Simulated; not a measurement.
The numbers below are computed, except where a source is named.
Species: No II. Configuration: [Rn] 5f14 7s1.

Level of theory: scalar-relativistic Kohn-Sham, LDA (Slater exchange, Perdew-Wang correlation), spin-polarised, spherical densities, point nucleus; open shells are filled with parallel spins first (spin-orbit coupling, left out, can overturn this in heavy ions) (a radial shooting solver on a logarithmic mesh with Libxc functionals).

Energy parts (hartree):
| part | energy |
|---|---|
| total | -36574.6172 |
| kinetic | 45505.3473 |
| electron-nucleus | -94910.8729 |
| Hartree | 13385.6340 |
| exchange-correlation | -554.7256 |

Orbitals (lengths in bohr, moments of r in powers of bohr):
orbital  occ.  eigenvalue (hartree)      <r>       <r^4>
1s up       1             -5526.096  0.01158   1.095e-07
1s down     1             -5526.095  0.01158   1.095e-07
2s up       1             -1076.815  0.04859  0.00001420
2s down     1             -1076.814  0.04859  0.00001420
2p up       3             -854.6290  0.04693  0.00001474
2p down     3             -854.6289  0.04693  0.00001474
3s up       1             -280.5195   0.1259   0.0005009
3s down     1             -280.5195   0.1259   0.0005009
3p up       3             -220.3558   0.1329   0.0006596
3p down     3             -220.3558   0.1329   0.0006596
3d up       5             -176.9142   0.1216   0.0005181
3d down     5             -176.9142   0.1216   0.0005181
4s up       1             -75.62135   0.2699    0.009641
4s down     1             -75.62122   0.2699    0.009641
4p up       3             -56.09425   0.2962     0.01435
4p down     3             -56.09409   0.2962     0.01435
4d up       5             -39.55044   0.3058     0.01755
4d down     5             -39.55026   0.3058     0.01755
4f up       7             -23.02183   0.2946     0.01740
4f down     7             -23.02171   0.2946     0.01740
5s up       1             -17.68346   0.5442      0.1530
5s down     1             -17.68344   0.5442      0.1530
5p up       3             -11.36874   0.6210      0.2665
5p down     3             -11.36871   0.6210      0.2665
5d up       5              -5.64388   0.7161      0.5105
5d down     5              -5.64369   0.7160      0.5104
5f up       7              -0.47951    1.058       4.751
5f down     7              -0.47773    1.053       4.510
6s up       1              -2.62621    1.203       3.817
6s down     1              -2.62481    1.202       3.799
6p up       3              -1.21358    1.564       11.92
6p down     3              -1.20845    1.557       11.62
6d up       0              -0.24012    3.006       217.9
6d down     0              -0.21824    2.997       229.7
7s up       1              -0.38284    3.353       238.7
7s down     0              -0.35510    3.373       251.7
7p up       0              -0.20162    4.698       925.5
7p down     0              -0.18059    4.910        1134

The highest occupied level is 7s up at -10.418 eV. Summed over all electrons, <r^2> = 64.52 bohr^2, which gives a Langevin (diamagnetic) susceptibility term of -51.1 x 10^-6 cm^3/mol.

The run behind this took 0.24 s of wall time on one thread (processor not recorded).
